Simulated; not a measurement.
Isolated molecules relaxed with PBE0-D4/def2-TZVP; ΔE leaves out vibrations. CCSD(T)/CBS adds triple-zeta CCSD(T) − MP2 to the extrapolated MP2 energy (def2 sets, frozen cores). This one scheme is used for every species. For Ge outer-core shells are correlated without core-valence functions, which leaves a few kJ/mol of doubt a bond. Scalar relativity is left out up to krypton. One conformer a species, not always the lowest.

`CC[BH][GeH3]` + H₂O → `CCBO` + GeH₄  (formal hydrolysis of a B–Ge bond)

```tsv
level	ΔE (eV)
MP2/def2-TZVPP	-1.56
SCS-MP2/def2-QZVPP	-1.57
```

Task: What does CCSD(T)/CBS give? (Best estimate.)

Result: The calculation gave: -1.49 eV. The listed levels differ from it by -0.07, -0.08 eV.

Largest T1 diagnostic among the species: 0.012.

In def2-TZVPP, CCSD(T) changes the Hartree–Fock value by +0.19 eV (the triples alone add +0.01 eV) and MP2 changes it by +0.18 eV. The D4 term adds +0.08 eV with B3LYP and +0.04 eV with PBE0; it sums over pairs of atoms, weighted by their polarisabilities, and B3LYP, whose exchange is more repulsive, gets the larger term.

B3LYP here is the variant with VWN-RPA as its local correlation; programs differ in this.

CCSD(T)/CBS has its own doubt, a few kJ/mol and more with outer-core shells, so smaller differences from it don't rank the levels.

Wall-clock times of runs on species here (3 to 13 atoms): PBE0-D4/def2-TZVPP single point (4 runs), 0.2 to 5.5 s each; CCSD(T)/def2-TZVPP single point (4 runs), 0.3 s to 4.3 min each. They ran on 2 to 4 threads of Arm Neoverse V1 (where recorded). Some hosts were shared with other jobs. The program was a development build.
